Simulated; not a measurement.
Consider the ligand exchange at a Ge–C bond: `B[CH2][GeH3]` + `C=C(N)O` → `C=C(N)[O][GeH3]` + `BC`.

Isolated molecules relaxed with PBE0-D4/def2-TZVP; ΔE leaves out vibrations. CCSD(T)/CBS is the MP2 limit (def2-TZVPP, def2-QZVPP) plus CCSD(T) − MP2 in def2-TZVPP, frozen cores. This one scheme is used for every species. Functionals use def2-TZVPP. For Ge outer-core shells are correlated without core-valence functions, which leaves a few kJ/mol of doubt a bond. Scalar relativity is left out up to krypton. Each species was taken in one conformer, which may not be the lowest.

| level | ΔE (kJ/mol) |
| --- | --- |
| PBE | -8.2 |
| PBE0 | -8.4 |
| MP2/def2-TZVPP | -17.1 |
| SCS-MP2/def2-TZVPP | -23.2 |

Question: What does CCSD(T)/CBS give? (Best estimate.)

Answer: the program gave: -15.2 kJ/mol. The listed levels differ from it by 7.0, 6.8, -1.9, -8.0 kJ/mol.

Largest T1 diagnostic among the species: 0.012.

In def2-TZVPP, CCSD(T) changes the Hartree–Fock value by +12.9 kJ/mol (the triples alone add +0.8 kJ/mol) and MP2 changes it by +14.6 kJ/mol.

CCSD(T)/CBS has its own doubt, a few kJ/mol and more with outer-core shells, so smaller differences from it don't rank the levels.

Wall-clock times of runs on species here (7 to 12 atoms): PBE0-D4/def2-TZVPP single point (4 runs), 1.3 to 4.2 s each on 2 to 4 threads; PBE0-D4/def2-TZVP vibrational analysis (3 runs), 38 s to 2.6 min each on 2 threads. They ran on various Arm Neoverse processors (where recorded). Some hosts were shared, so the times are rough. The program was a development build.
